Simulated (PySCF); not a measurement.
Dipole response of Fm⁷⁷⁺ (fermium, charge +77)

[Ar] 3d5, high-spin 6S determinant. Computed with PySCF 2.14 in an even-tempered Gaussian basis (16 s from 27 bohr⁻², ratio 2.5; 13 p from 35 bohr⁻², ratio 2.5; 7 d from 35 bohr⁻², ratio 2.5; 4 f from 130 bohr⁻², ratio 2.7; 3 g from 190 bohr⁻², ratio 2.7), with the spin-free X2C one-electron Hamiltonian (Gaussian nucleus). Coupled (time-dependent) response in atomic units; α is the mean over directions.

```
method  mean α (bohr³)  C₆ (like pair)      S(−4)
   UHF       0.0005846       2.045e-05  2.345e-07
  PBE0       0.0005835       2.046e-05  2.321e-07
```

S(−4) is the Cauchy moment in α(ω) = α(0) + S(−4) ω² + …

α(iu) at PBE0:

```tsv
u (hartree)	α(iu) (bohr³)
0	0.0005835
8.00	0.0005692
16.0	0.0005318
32.0	0.0004345
48.0	0.0003537
64.0	0.0002981
80.0	0.0002599
120	0.0002017
160	0.0001656
240	0.0001178
400	6.609e-05
```

For an ion, C₆ is the dispersion term alone; charge-induced terms of lower order in 1/R come first.

Spin-orbit coupling, which splits the p, d and f shells strongly at this Z, is absent. Spin-orbit coupling is strong in this species (close to jj coupling), so the high-spin LS determinant is a model state, not a physical level.
